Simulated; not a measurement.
A barrier at the coupled-cluster level

Start structure (CH₅ClOSi, singlet), relaxed at PBE0-D4/def2-TZVP:

| atom | x (Å) | y (Å) | z (Å) |
| --- | --- | --- | --- |
| Si1 | -0.5754 | 1.1749 | 0.1387 |
| O2 | 0.4877 | 0.2027 | -0.6148 |
| C3 | 0.7795 | -1.1209 | -0.2171 |
| H4 | -0.5615 | 2.4605 | -0.5827 |
| H5 | -0.2517 | 1.3101 | 1.5793 |
| Cl6 | -2.4770 | 0.3939 | 0.0572 |
| H7 | 1.6350 | -1.4664 | -0.7982 |
| H8 | 1.0338 | -1.1726 | 0.8473 |
| H9 | -0.0702 | -1.7822 | -0.4098 |

The step: CH₅ClOSi ([CH3][O][SiH2][Cl]) → SiHCl ([SiH][Cl]) + CH₄O ([CH3][OH]) (still joined by a long Si–O bond); bonds formed: O2–H4; bonds broken: Si1–H4; bonds weakened to dative contacts: Si1–O2. Program: an electronic-structure code. Basis: def2-TZVPP and def2-QZVPP. Cores are frozen in the correlated methods. Extrapolation: Hartree–Fock as exp(−7.88 √X), correlation as X^−2.97. Energies below are by CCSD(T) at an estimated basis limit (MP2 extrapolated from triple and quadruple zeta, plus CCSD(T) − MP2 in triple zeta).

Q: What are the electronic barrier and the energy of the step, from the start structure to the end structure? (Judge from chemistry; the value comes from the calculation.)

A: The calculation gives: Barrier 3.468 eV; step energy 2.347 eV (uphill); reverse barrier, their difference, 1.121 eV. Barrier and step energy count from the start structure, the reverse barrier from the end structure.

The saddle point: One imaginary mode of 1518i cm⁻¹.
```tsv
pair	start (Å)	saddle (Å)	end (Å)
O2–H4	2.49	1.26	0.96
Si1–O2	1.63	1.83	2.00
Si1–H4	1.47	1.64	2.51
```

Zero-point energy (harmonic, PBE0-D4): ZPE is 1.675 eV at the start and 1.566 eV at the saddle, so the barrier goes from 3.468 to 3.359 eV.

First-order rate constant out of the start structure at 898 K by transition-state theory, with harmonic vibrational free energies alone and no tunnelling: ΔA‡ = 3.361 eV, so k = (kB T/h) exp(−ΔA‡/kB T) ≈ 10^-6 s⁻¹ (an order of magnitude at best: rotation, the number of equivalent paths and anharmonicity are left out).

T1 diagnostic: at most 0.014. The restricted Hartree–Fock reference is unstable towards an unrestricted one at one or more of these structures.

Losses and insertions of silylenes and their heavier kin drive the gas-phase chemistry of silicon and germanium vapour deposition.

Labels in which every atom is bracketed show which atoms are joined, not bond orders.

For scale, one of the runs: CCSD(T)/def2-TZVPP, 216 basis functions, launched by `dft run in.yaml --threads 4 --pin off --events-out ev --progress --plain --max-ram 9574MiB`. Hardware: 4 CPU threads of an Arm Neoverse V2, shared host. Wall time 42 s; peak host memory 3.1 GiB.
